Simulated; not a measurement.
Reaction (substitution at a C–B bond): `CBNC` + `N[Si](O)(F)F` → `CO[Si](N)(F)F` + `BNC`

Calculated with an electronic-structure code (gas phase, PBE0-D4/def2-TZVP geometries, no zero-point term in ΔE). CBS: MP2 limit from def2 TZ/QZ plus the TZ coupled-cluster correction, frozen cores. DFT in def2-TZVPP. HSE06 is defined as in plane-wave codes. One conformer a species, not always the lowest.

```json
{"level": "BLYP-D4", "ΔE (kcal/mol)": "21.1", "difference from CCSD(T)/CBS": "-2.8"}
{"level": "B97M-V", "ΔE (kcal/mol)": "24.7", "difference from CCSD(T)/CBS": "0.8"}
{"level": "r2SCANh-D4", "ΔE (kcal/mol)": "24.2", "difference from CCSD(T)/CBS": "0.3"}
{"level": "HSE06-D4", "ΔE (kcal/mol)": "23.9", "difference from CCSD(T)/CBS": "0.0"}
{"level": "BHLYP-D4", "ΔE (kcal/mol)": "21.6", "difference from CCSD(T)/CBS": "-2.3"}
{"level": "r2SCAN0", "ΔE (kcal/mol)": "24.4", "difference from CCSD(T)/CBS": "0.5"}
{"level": "CAM-B3LYP", "ΔE (kcal/mol)": "21.9", "difference from CCSD(T)/CBS": "-2.0"}
{"level": "MP2/def2-SVP", "ΔE (kcal/mol)": "21.8", "difference from CCSD(T)/CBS": "-2.1"}
{"level": "CCSD(T)/def2-TZVPP", "ΔE (kcal/mol)": "23.3", "difference from CCSD(T)/CBS": "-0.6"}
{"level": "HF/def2-QZVPP", "ΔE (kcal/mol)": "20.1", "difference from CCSD(T)/CBS": "-3.8"}
{"level": "CCSD(T)/CBS", "ΔE (kcal/mol)": "23.9", "difference from CCSD(T)/CBS": "0"}
```

Largest T1 diagnostic among the species: 0.012.

In def2-TZVPP, CCSD(T) changes the Hartree–Fock value by +3.1 kcal/mol (the triples alone add +0.2 kcal/mol) and MP2 changes it by +4.5 kcal/mol. Leaving LDA and LC-ωPBE aside and taking each functional with its dispersion term where it has one, the values spread over 3.5 kcal/mol, from BLYP-D4 to B97M-V. LDA lies +0.9 kcal/mol from PBE without D4.

CCSD(T)/CBS has its own doubt, a few kJ/mol and more with outer-core shells, so smaller differences from it don't rank the levels.

Wall-clock times of runs on species here (8 to 12 atoms): LC-wPBE/def2-TZVPP single point (2 runs), 0.85 to 2.8 s each on 4 threads; HSE06-D4/def2-TZVPP single point (2 runs), 3.2 to 3.9 s each on 2 threads; B97M-V/def2-TZVPP single point (4 runs), 2.5 to 12 s each on 2 to 4 threads; PBE0-D4/def2-TZVP vibrational analysis (4 runs), 28 s to 3.1 min each on 2 to 4 threads. They ran on Arm Neoverse V1 or Arm Neoverse V2 (where recorded). Some hosts were shared with other jobs. The program was a development build.
